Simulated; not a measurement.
Values are calculated unless marked as measured or tabulated.
At V, configuration [Hg] 6p1.

Level of theory: scalar-relativistic Kohn-Sham, PW91, spin-polarised, spherical densities, finite nucleus; open shells are filled with parallel spins first (spin-orbit coupling, left out, can overturn this in heavy ions); Fermi nuclear charge, rms radius 5.5391 fm (a radial shooting solver on a logarithmic mesh with Libxc functionals).

Energy parts (Ry):
total: -45716.9774
kinetic: 52192.0196
electron-nucleus: -114265.5817
Hartree: 17180.0317
exchange-correlation: -823.4471

Orbitals (lengths in bohr, moments of r in powers of bohr; r(90%) holds 90 % of the orbital's charge):
orbital  occ.  eigenvalue (Ry)  r(90%)
1s up       1        -7049.063  0.0281
1s down     1        -7049.061  0.0281
2s up       1        -1280.636   0.100
2s down     1        -1280.635   0.100
2p up       3        -1090.175  0.0961
2p down     3        -1090.174  0.0961
3s up       1        -314.8379   0.243
3s down     1        -314.8367   0.243
3p up       3        -260.7728   0.252
3p down     3        -260.7714   0.252
3d up       5        -208.0108   0.237
3d down     5        -208.0096   0.237
4s up       1        -76.53321   0.520
4s down     1        -76.53119   0.520
4p up       3        -58.81725   0.562
4p down     3        -58.81509   0.562
4d up       5        -39.05139   0.603
4d down     5        -39.04898   0.603
4f up       7        -17.42777   0.657
4f down     7        -17.42509   0.657
5s up       1        -16.80695    1.12
5s down     1        -16.80108    1.12
5p up       3        -11.68966    1.28
5p down     3        -11.68318    1.28
5d up       5         -5.99009    1.64
5d down     5         -5.97458    1.63
6s up       1         -4.29247    2.57
6s down     1         -4.22537    2.57
6p up       1         -3.13407    3.09
6p down     0         -3.05958    3.11

The highest occupied level is 6p up at -42.641 eV. The density falls to 0.001 e/bohr^3 at r = 3.47 bohr. The spin density at the nucleus is -9.513 e/bohr^3 (1s -0.660, 2s 0.227, 3s 0.228, 4s 0.092, 5s 0.253, 6s -9.653). Spin moment in Bohr magnetons: 1.

The calculation behind this needed 0.33 s on one thread (processor not recorded).
